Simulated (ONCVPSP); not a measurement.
Scattering properties, ONCV potential for Fm

```json
{
  "Element": "Fm (Z = 100)",
  "Generator": "ONCVPSP 4.0.1",
  "Type": "optimised norm-conserving Vanderbilt (ONCV)",
  "Functional": "revPBE",
  "Relativity": "scalar-relativistic",
  "Frozen core": "[Xe] 4f14 5d10",
  "Valence charge": "22",
  "Reference configuration": "5f12 6s2 6p6 7s1 (charge +1)",
  "Partial waves": "6s+7s: rc 2.20 bohr, ncon 5, nbas 10, qcut 4.3 1/bohr, 2 projectors; 6p: rc 2.70 bohr, ncon 3, nbas 6, qcut 4.4 1/bohr, 2 projectors, debl 3.5 Ha; d scattering state at 0.4 Ha: rc 2.95 bohr, ncon 3, nbas 7, qcut 3.7 1/bohr, 3 projectors, debl 1.1 Ha; 5f: rc 1.20 bohr, ncon 5, nbas 10, qcut 12.6 1/bohr, 2 projectors, debl 2.9 Ha",
  "Local potential": "polynomial inside 0.75 bohr (lpopt 4, dvloc0 0 Ha)",
  "Core correction": "polynomial model core, fcfact 0.55"
}
```

In the d channel the program set the typed energies aside and used -0.224, 0.876, 1.976 Ha.

The phase is arctan(r·R′/R) of the radial function R(r), unwrapped; energies in Ha, scanned from -4 to 5 Ha. A pole is an energy at which the radial function vanishes at the test radius. The pseudo phase is shifted by a multiple of π to meet the all-electron one at the reference energy, and phase errors are pseudo minus all-electron; the curves can meet again beyond the range given. Levels narrower than the energy grid can be missing from the lists of poles.

Problem. For each channel, where are the poles, and over which energies does the pseudopotential scatter like the atom?

Solution.

```csv
channel,radius (bohr),reference energy (Ha),"poles, all-electron","poles, pseudo",unbroken range about the reference energy with phases within 0.05 rad,phase error 1 Ha above the reference energy (rad)
s,2.24,-0.35,"-2.32, 3.08","-2.32, 2.71, 4.80",below 3.0,-0.004
p,2.74,-1.16,"-1.04, 2.32","-1.04, 2.32",below 3.9,-0.007
d,3.00,-0.22,"0.20, 3.00","0.20, 3.00",below 4.2,+0.000
f,1.22,-0.43,1.69,1.69,the whole range,-0.000
```

Note: ghosts flagged at negative energy: s at -367.1 eV, p at -161.2 eV, d at -5341.2 eV; no localised positive-energy state flagged. A true bound ghost makes a file unfit for plane-wave use.

Phases in the p channel:

```tsv
E (Ha)	all-electron	pseudo
-3.98	1.406	1.406
-3.74	1.399	1.399
-3.50	1.390	1.390
-3.26	1.380	1.380
-3.02	1.368	1.368
-2.78	1.353	1.353
-2.54	1.334	1.334
-2.30	1.309	1.309
-2.06	1.272	1.272
-1.82	1.210	1.209
-1.58	1.062	1.061
-1.34	0.122	0.119
-1.10	-1.485	-1.485
-0.86	-1.710	-1.711
-0.62	-1.826	-1.828
-0.38	-1.946	-1.949
-0.14	-2.128	-2.136
0.10	-2.502	-2.523
0.34	-3.290	-3.324
0.58	-3.994	-4.011
0.82	-4.305	-4.312
1.06	-4.455	-4.458
1.30	-4.541	-4.543
1.54	-4.599	-4.600
1.78	-4.642	-4.642
2.02	-4.676	-4.676
2.26	-4.705	-4.705
2.50	-4.732	-4.732
2.74	-4.759	-4.759
2.98	-4.788	-4.789
3.22	-4.821	-4.824
3.46	-4.863	-4.871
3.70	-4.924	-4.945
3.94	-5.027	-5.091
4.18	-5.248	-5.527
4.42	-5.921	-6.841
4.66	-7.019	-7.444
4.90	-7.431	-7.622
```

Run time: the ONCVPSP run behind this took 12 s of wall time on one thread (processor not recorded).
